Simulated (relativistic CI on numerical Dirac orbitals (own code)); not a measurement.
## What each ingredient does to the levels of Ac LIII

Base calculation: Dirac-Coulomb-Breit CI, separate exchange-only KLI orbitals for each configuration, a model potential for QED, unscaled Slater integrals.

Configuration list (outside the closed core [Ar] 3d10): 4s2.4p6.4d, 4s2.4p6.4f, 4s2.4p5.4d2, 4s2.4p5.4d.4f, 4s.4p6.4d2, 4s.4p6.4d.4f, 4s2.4p6.5s, 4s2.4p6.5p, 4s2.4p6.5d, 4p6.4d2.4f, 4s2.4p5.4d.5s, 4s2.4p6.5f, 4s.4p6.4f.5s, 4s2.4p5.4d.5p, 4s2.4p6.5g, 4s2.4p5.4d.5d, 4s.4p6.4d.5s, 4p6.4d3, 4p5.4d4, 4p5.4d3.4f, 4p6.4d.4f2, 4p6.4f3, 4p5.4d2.4f2, 4p5.4d.4f3, 4p6.4f2.5s, 4s.4p6.4f2, 4s.4p5.4f3, 4s.4p6.4f.5p, 4s.4p5.4f2.5p, 4p6.4f2.5p. Double excitations out of closed p, d and f shells are left out; levels of such configurations are missing from the list, as are those of other unlisted configurations, and high levels can miss mixing partners. These lack a partner that the ground configuration has and come out too high: 4s2.4p5.4d.5s, 4s2.4p5.4d.5p, 4s2.4p5.4d.5d, 4s2.4p6.5d, 4s2.4p6.5f.

The lowest level and the first level of each name with at least 55 % of one term (blank where a level has no safe partner in the second run):

| Level | Base (eV) | Shift (eV) |
| --- | --- | --- |
| 4s2.4p6.4d 2D_3/2 | 0.000 | 0.000 |
| 4s2.4p6.4d 2D_5/2 | 51.184 | -0.119 |
| 4s2.4p5.4d2 4D°_1/2 | 210.277 | +0.542 |
| 4s2.4p5.4d2 4G°_9/2 | 259.687 | +0.434 |
| 4s2.4p5.4d2 2H°_11/2 | 265.638 | +0.433 |
| 4s2.4p5.4d2 2G°_9/2 | 276.333 | +0.432 |
| 4s2.4p5.4d2 2P°_1/2 | 300.817 | +0.438 |
| 4s2.4p5.4d2 4G°_11/2 | 310.649 | +0.320 |
| 4s2.4p6.4f 2F°_5/2 | 325.514 | +0.155 |
| 4s2.4p5.4d.4f 4G_5/2 | 502.568 | +0.546 |
| 4s2.4p5.4d.4f 4D_1/2 | 515.783 | +0.551 |
| 4s2.4p5.4d.4f 4I_13/2 | 533.985 | +0.487 |

At this charge energies of transitions that change n are usually good to better than 1 %, and those within a shell (Δn = 0) to a few per cent.

Question: One thing was changed in a second run, which moved the levels as shown. Which?
A. configuration mixing switched off
B. QED terms removed
C. Breit term removed
D. P86 correlation estimate
E. non-relativistic limit

Answer: B. QED terms removed. QED shifts follow the density of s (and p1/2) electrons at the nucleus, so configurations move by their count of such electrons; where none moves, the smaller shifts of p3/2 electrons and of j = l + 1/2 against j = l − 1/2 set the pattern.

LS names give the leading component of a level, which can be under half, so a name can repeat, a term be missing and a line seem to break the LS rules.

Cost: of two timed runs behind this, the shorter took 16 s of wall time and the longer 17 s, on one thread of Intel Xeon Platinum 8375C (Ice Lake). The hosts were shared, so the times are rough.
